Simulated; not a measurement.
Reactions of C$_{2}$H$_{4}$SSi, SMILES `C#CS[SiH3]`.

Program: an electronic-structure code. Geometries: PBE0-D4/def2-TZVP. ΔE: electronic, gas phase. CCSD(T)/CBS is the MP2 limit (def2-TZVPP, def2-QZVPP) plus CCSD(T) − MP2 in def2-TZVPP, frozen cores. This one scheme is used for every species. Elements past krypton have def2 core potentials. For In, Se outer-core shells are correlated without core-valence functions, which leaves a few kJ/mol of doubt a bond. Scalar relativity is left out up to krypton. One conformer a species, not always the lowest.

| reaction | CCSD(T)/CBS(def2) (kJ/mol) |
| --- | --- |
| `C#CS[SiH3]` + `NCS` → `C#CSCN` + `[SiH3]S` | -29 |
| `C#CS[SiH3]` + `[OH][In]([Cl])[Cl]` → `[SiH3][O][In]([Cl])[Cl]` + `C#CS` | -40 |
| `C#CS[SiH3]` + `[AlH2][NH][SiH3]` → `[AlH2][N]([SiH3])[SiH3]` + `C#CS` | ? |
| `C#CS[SiH3]` + `COBCl` → `COB([SiH3])Cl` + `C#CS` | 75 |
| `C#CS[SiH3]` + `[OH][Zn][O][SiH3]` → `[SiH3][O][Zn][O][SiH3]` + `C#CS` | -47 |
| `C#CS[SiH3]` + `C#C[SeH]` → `C#C[Se][SiH3]` + `C#CS` | ? |
| `C#CS[SiH3]` + `CSS` → `CSS[SiH3]` + `C#CS` | 1 |

Q: Fill in the missing values. (An estimate is asked.)

A: the program gave: `C#CS[SiH3]` + `[AlH2][NH][SiH3]` → `[AlH2][N]([SiH3])[SiH3]` + `C#CS`: +6.0 kJ/mol; `C#CS[SiH3]` + `C#C[SeH]` → `C#C[Se][SiH3]` + `C#CS`: -5.5 kJ/mol.

Largest T1 diagnostic: 0.016, for `[OH][Zn][O][SiH3]`.

Wall times of runs on species here (5 to 12 atoms): PBE0-D4/def2-TZVPP single point (17 runs), 1.5 to 4.8 s each on 2 to 4 threads, plus one NVIDIA H100 GPU for one of the runs; CCSD(T)/def2-QZVPP single point, 2.2 min on 2 threads. They ran on various AMD EPYC, Arm Neoverse and Intel Xeon processors (where recorded). Some hosts and some GPUs were shared, so the times are rough. The program was a development build.
